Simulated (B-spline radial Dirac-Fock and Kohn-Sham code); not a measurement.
## Photoemission from Lv at 6160 eV, detector at θ = 60°, φ = 180°

System: the free livermorium atom in the configuration [Rn] 5f14 6d10 7s2 7p4 (predicted ground configuration). Model: Dirac-Hartree-Slater photoionisation with a Latter tail; cross sections with all multipoles, angular parameters from the dipole term and its interference with E2. Program: a radial atomic solver. Thresholds are orbital energies of the model. For linearly polarised light dσ/dΩ = σ/(4π) [1 + β P₂(cos θ) + (δ + γ cos²θ) sin θ cos φ], with θ from the polarisation vector and φ the angle between the beam and the projection of the electron momentum on the plane normal to the polarisation. The dipole factor is 1 + βP₂ and the non-dipole term is the rest of the bracket. Open shells are filled statistically over j.

```
subshell  threshold (eV)  σ (kb)     β      γ       δ  dipole factor  non-dipole term  dσ/dΩ (kb/sr)
      4s          3491.4    4.20  0.70   1.46   0.010          0.913           -0.324          0.197
   4p1/2          3244.7    3.84  1.22   1.44  -0.066          0.848           -0.254          0.181
   4p3/2          2296.0    18.7  1.22   0.18  -0.011          0.848           -0.030           1.22
   4d3/2          1899.3    22.9  1.13  -0.08   0.042          0.858           -0.020           1.53
   4d5/2          1751.9    30.6  1.38   0.03   0.033          0.828           -0.036           1.93
   4f5/2          1231.8    15.8  1.10   0.69   0.173          0.862           -0.298          0.707
   4f7/2          1187.6    18.8  1.07   0.75   0.175          0.867           -0.314          0.829
      5s           953.0    1.51  0.89   1.18  -0.006          0.889           -0.251         0.0767
   5p1/2           838.1    1.49  1.53   0.75  -0.072          0.809           -0.100         0.0838
   5p3/2           557.7    5.65  1.37   0.07  -0.013          0.828           -0.004          0.371
   5d3/2           386.5    5.80  1.28   0.02   0.050          0.840           -0.047          0.366
   5d5/2           347.6    7.61  1.45   0.17   0.035          0.819           -0.067          0.455
   5f5/2           142.0    3.16  1.13   0.78   0.163          0.859           -0.310          0.138
   5f7/2           133.0    3.76  1.08   0.84   0.165          0.865           -0.325          0.161
      6s           198.6   0.425  0.95   1.10  -0.009          0.882           -0.230         0.0220
   6p1/2           154.0   0.392  1.58   0.61  -0.066          0.803           -0.075         0.0227
   6p3/2           88.55    1.25  1.41   0.05  -0.011          0.824            0.000         0.0822
   6d3/2           34.56   0.921  1.31   0.04   0.051          0.836           -0.053         0.0573
   6d5/2           28.50    1.14  1.46   0.20   0.035          0.817           -0.074         0.0676
      7s           24.31  0.0733  0.96   1.08  -0.009          0.880           -0.225        0.00382
   7p1/2           13.20  0.0349  1.59   0.58  -0.065          0.801           -0.070        0.00203
   7p3/2            5.92  0.0719  1.41   0.04  -0.011          0.824            0.000        0.00471
```

Values without a named source are computed, but for edge energies of neutral atoms, which are taken from tables.
